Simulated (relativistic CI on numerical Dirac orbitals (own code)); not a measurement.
## Slater and spin-orbit integrals, Bh³⁷⁺

Computed by Dirac-Coulomb-Breit CI, separate exchange-only KLI orbitals for each configuration, a model potential for QED, unscaled Slater integrals (own radial code, finite nucleus).

Slater integrals F^k, G^k are unscaled and averaged over j, outside the closed core [Kr] 4d10 4f14; ζ comes from projecting the Hamiltonian with its Breit term on Σ l·s of the shell.

- 5s2 5p6 5d2: F^2(5d,5d) = 184430, F^4(5d,5d) = 127960, ζ(5d) = 99633 cm⁻¹; <r>(5d) = 0.5606, <r^2>(5d) = 0.3536 (bohr units).
- 5s2 5p6 5d 5f: ζ(5d) = 99821, F^2(5d,5f) = 177150, F^4(5d,5f) = 121670, G^1(5d,5f) = 217900, G^3(5d,5f) = 141160, G^5(5d,5f) = 103840, ζ(5f) = 18205 cm⁻¹; <r>(5d) = 0.5606, <r^2>(5d) = 0.3537, <r>(5f) = 0.588, <r^2>(5f) = 0.3921 (bohr units).
- 5s2 5p5 5d3: ζ(5p) = 993770, F^2(5d,5d) = 184500, F^4(5d,5d) = 128010, F^2(5p,5d) = 189750, G^1(5p,5d) = 233320, G^3(5p,5d) = 149530, ζ(5d) = 99958 cm⁻¹; <r>(5p) = 0.5176, <r^2>(5p) = 0.3006, <r>(5d) = 0.5603, <r^2>(5d) = 0.3533 (bohr units).

Give the Racah parameters of the d shell in 5s2 5p6 5d2.

B = F²/49 − 5F⁴/441 = 2313 cm⁻¹ and C = 35F⁴/441 = 10156 cm⁻¹.

Averages of the first 10 configurations, taken without configuration mixing, which lowers the lowest level and can move excited configurations by several eV; other configurations of the list can lie among them:

```json
{"Configuration": "5s2 5p6 5d2", "Parity": "even", "States": "45", "Average energy above the lowest level (eV)": "41.2"}
{"Configuration": "5s2 5p6 5d 5f", "Parity": "odd", "States": "140", "Average energy above the lowest level (eV)": "251.1"}
{"Configuration": "5s2 5p5 5d3", "Parity": "odd", "States": "720", "Average energy above the lowest level (eV)": "275.6"}
{"Configuration": "5s2 5p6 5d 5g", "Parity": "even", "States": "180", "Average energy above the lowest level (eV)": "440.0"}
{"Configuration": "5s2 5p6 5d 6s", "Parity": "even", "States": "20", "Average energy above the lowest level (eV)": "304.9"}
{"Configuration": "5s2 5p5 5d2 5f", "Parity": "even", "States": "3780", "Average energy above the lowest level (eV)": "483.7"}
{"Configuration": "5s 5p6 5d3", "Parity": "even", "States": "240", "Average energy above the lowest level (eV)": "508.1"}
{"Configuration": "5s2 5p6 5f 6s", "Parity": "odd", "States": "28", "Average energy above the lowest level (eV)": "516.0"}
{"Configuration": "5s2 5p6 5d 6p", "Parity": "odd", "States": "60", "Average energy above the lowest level (eV)": "408.3"}
{"Configuration": "5s2 5p5 5d2 5g", "Parity": "odd", "States": "4860", "Average energy above the lowest level (eV)": "672.9"}
```

The calculation behind this took 3 s (wall time) on one thread of Arm Neoverse N1. The host was shared with other jobs, which can slow a run.
